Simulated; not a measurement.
Reactions of `[SiH3]C[AsH][SiH3]`.

Computed with an electronic-structure code on PBE0-D4/def2-TZVP structures; ΔE is electronic, products minus reactants. CCSD(T)/CBS adds triple-zeta CCSD(T) − MP2 to the extrapolated MP2 energy (def2 sets, frozen cores). Functionals use def2-TZVPP. def2 core potentials past Kr. For As, Cd, Ge, Mg, Sn, Te outer-core shells are correlated without core-valence functions, which leaves a few kJ/mol of doubt a bond. Scalar relativity is left out up to krypton. Each species was taken in one conformer, which may not be the lowest.

| reaction | ωB97M-V (kJ/mol) | PBE0-D4 (kJ/mol) | CCSD/CBS(def2) (kJ/mol) |
| --- | --- | --- | --- |
| `[SiH3]C[AsH][SiH3]` + `CB(O)S` → `CB(S)O[SiH3]` + `C[AsH][SiH3]` | -83 | -77 | -87 |
| `[SiH3]C[AsH][SiH3]` + `CC#CS` → `CC#CS[SiH3]` + `[SiH3]C[AsH2]` | -34 | -30 | -33 |
| `[SiH3]C[AsH][SiH3]` + `NC(N)(F)F` → `NC(F)(F)N[SiH3]` + `[SiH3]C[AsH2]` | -22 | -9 | -19 |
| `[SiH3]C[AsH][SiH3]` + `[NH2][Mg][OH]` → `[NH2][Mg][O][SiH3]` + `C[AsH][SiH3]` | -121 | -115 | -127 |
| `[SiH3]C[AsH][SiH3]` + `CC1N[SiH2]1` → `CC1[SiH2]N1[SiH3]` + `C[AsH][SiH3]` | -67 | -64 | -69 |
| `[SiH3]C[AsH][SiH3]` + `CBS` → `CBS[SiH3]` + `C[AsH][SiH3]` | -50 | -52 | -50 |
| `[SiH3]C[AsH][SiH3]` + `[NH2][GeH3]` → `[NH2][GeH2][CH2][SiH3]` + `[SiH3][AsH2]` | -32 | -30 | -32 |
| `[SiH3]C[AsH][SiH3]` + `CC[Te]C` → `CC[Te][SiH3]` + `CC[AsH][SiH3]` | -46 | -54 | -47 |
| `[SiH3]C[AsH][SiH3]` + `[OH][Cd][O][SiH3]` → `[SiH3][O][Cd][O][SiH3]` + `[SiH3]C[AsH2]` | -81 | -66 | -82 |
| `[SiH3]C[AsH][SiH3]` + `N=[CH][SnH3]` → `[SiH3]/N=[CH]\[SnH3]` + `[SiH3]C[AsH2]` | -9 | -2 | -7 |

Problem. Give the CCSD(T)/CBS values in the same order. (Best estimate.)

Solution. The program gave: -84, -33, -18, -124, -67, -50, -31, -46, -77, -7 kJ/mol.

Largest T1 diagnostic: 0.016, for `[OH][Cd][O][SiH3]`.

Wall-clock times of runs on species here (6 to 14 atoms): PBE0-D4/def2-TZVPP single point (25 runs), 0.6 to 9.6 s each on 2 to 4 threads, plus one NVIDIA H100 GPU for one of the runs; CCSD(T)/def2-TZVPP single point (25 runs), 6 s to 11 min each on 2 to 4 threads, plus one NVIDIA H100 GPU for one of the runs. They ran on various AMD EPYC, Arm Neoverse and Intel Xeon processors (where recorded). Some hosts and some GPUs were shared, and the program was a development build.
